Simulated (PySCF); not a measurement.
Numbering as in the mapped SMILES `[N:1]#[C:2]/[CH:3]=[N:4]\[GeH2:5][PH2:6]` (H(Xn): hydrogen on atom n).

Geometry: PBE0-D3(BJ)/def2-SVP; GIAO absolute shieldings from PySCF, gas phase, non-relativistic, averaged over equivalent atoms.

At WP04/pcSseg-1 (158 basis functions, 15 s wall time on 1 thread of an Arm Neoverse V1, shared host):
| atoms | σ (ppm) |
| --- | --- |
| N4 | -218.2 |
| N1 | -53.6 |
| C3 | 25.9 |
| C2 | 59.8 |
| Ge5 | 1351.9 |
| P6 | 520.3 |
| H(C3) | 23.68 |
| H(Ge5) | 26.55 |
| H(P6) | 29.74 |

Question: What do these become at HF/pcSseg-1?

Answer: 
```tsv
atoms	σ at HF/pcSseg-1	change
N4	-230.6	-12.4
N1	-60.3	-6.7
C3	42.4	+16.5
C2	72.7	+12.9
Ge5	1577.2	+225.3
P6	616.9	+96.6
H(C3)	23.72	+0.04
H(Ge5)	26.54	-0.01
H(P6)	29.78	+0.04
```

The largest change is at Ge5 (germanium bonded to N, P, 2 H). Cost: 158 basis functions, 11 s wall time on 1 thread of an Arm Neoverse V1, shared host.

Relativistic effects, spin–orbit coupling among them, are left out; they matter for Ge and for the light atoms bonded to it.
